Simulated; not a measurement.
Reactions of CH9AlSiSn, SMILES `[CH3][AlH][SnH2][SiH3]`.

Isolated molecules relaxed with PBE0-D4/def2-TZVP; ΔE leaves out vibrations. CBS: MP2 limit from def2 TZ/QZ plus the TZ coupled-cluster correction, frozen cores. This one scheme is used for every species. Functionals use def2-TZVPP. B3LYP here is the variant with VWN-RPA as its local correlation; programs differ in this. def2 core potentials past Kr. For As, Ge, Se, Sn outer-core shells are correlated without core-valence functions, which leaves a few kJ/mol of doubt a bond. Scalar relativity is left out up to krypton. One conformer a species, not always the lowest.

```json
{"reaction": "`[CH3][AlH][SnH2][SiH3]` + `[OH][GeH]([F])[F]` → `[F][GeH]([F])[O][SiH3]` + `[CH3][AlH][SnH3]`", "CCSD(T)/CBS(def2) (kcal/mol)": "-14.8"}
{"reaction": "`[CH3][AlH][SnH2][SiH3]` + `F[BH][AlH][F]` → `[CH3][AlH][AlH][F]` + `F[BH][SnH2][SiH3]`", "CCSD(T)/CBS(def2) (kcal/mol)": "5.0"}
{"reaction": "`[CH3][AlH][SnH2][SiH3]` + `NBOCF` → `[CH3][AlH][O]BN` + `F[CH2][SnH2][SiH3]`", "CCSD(T)/CBS(def2) (kcal/mol)": "-26.0"}
{"reaction": "`[CH3][AlH][SnH2][SiH3]` + `[CH3][GeH3]` → `[CH3][AlH][CH2][GeH3]` + `[SiH3][SnH3]`", "CCSD(T)/CBS(def2) (kcal/mol)": "?"}
{"reaction": "`[CH3][AlH][SnH2][SiH3]` + `BC` → `[BH2][SnH2][SiH3]` + `[CH3][AlH][CH3]`", "CCSD(T)/CBS(def2) (kcal/mol)": "15.2"}
{"reaction": "`[CH3][AlH][SnH2][SiH3]` + `BSC` → `[CH3][AlH][S]C` + `[BH2][SnH2][SiH3]`", "CCSD(T)/CBS(def2) (kcal/mol)": "?"}
{"reaction": "`[CH3][AlH][SnH2][SiH3]` + `C1[SiH2][AsH]1` → `[SiH3][As]1C[SiH2]1` + `[CH3][AlH][SnH3]`", "CCSD(T)/CBS(def2) (kcal/mol)": "?"}
{"reaction": "`[CH3][AlH][SnH2][SiH3]` + `[AlH2][O]CCCl` → `[CH3][AlH][CH2]CCl` + `[AlH2][O][SnH2][SiH3]`", "CCSD(T)/CBS(def2) (kcal/mol)": "-15.1"}
{"reaction": "`[CH3][AlH][SnH2][SiH3]` + `O[SiH]1C[Se]1` → `[SiH3][SiH]1C[Se]1` + `[CH3][AlH][SnH2][OH]`", "CCSD(T)/CBS(def2) (kcal/mol)": "23.4"}
```

Fill in the missing values. (Estimate.)

The program gave: `[CH3][AlH][SnH2][SiH3]` + `[CH3][GeH3]` → `[CH3][AlH][CH2][GeH3]` + `[SiH3][SnH3]`: +10.2 kcal/mol; `[CH3][AlH][SnH2][SiH3]` + `BSC` → `[CH3][AlH][S]C` + `[BH2][SnH2][SiH3]`: +11.9 kcal/mol; `[CH3][AlH][SnH2][SiH3]` + `C1[SiH2][AsH]1` → `[SiH3][As]1C[SiH2]1` + `[CH3][AlH][SnH3]`: -1.4 kcal/mol.

Largest T1 diagnostic: 0.014, for `[AlH2][O][SnH2][SiH3]`.

Wall-clock times of runs on species here (6 to 13 atoms): PBE0-D4/def2-TZVPP single point (26 runs), 1.3 to 6.5 s each on 2 to 4 threads; PBE0-D4/def2-TZVP relaxation (26 runs), 9.5 s to 5.3 min each on 2 to 4 threads; PBE0-D4/def2-TZVP vibrational analysis (17 runs), 38 s to 4.1 min each on 2 to 4 threads; CCSD(T)/def2-TZVPP single point (25 runs), 2.1 s to 5.9 min each on 2 to 4 threads, plus one NVIDIA H100 GPU for one of the runs. They ran on various AMD EPYC, Arm Neoverse and Intel Xeon processors (where recorded). Some hosts and some GPUs were shared, so the times are rough. The program was a development build.
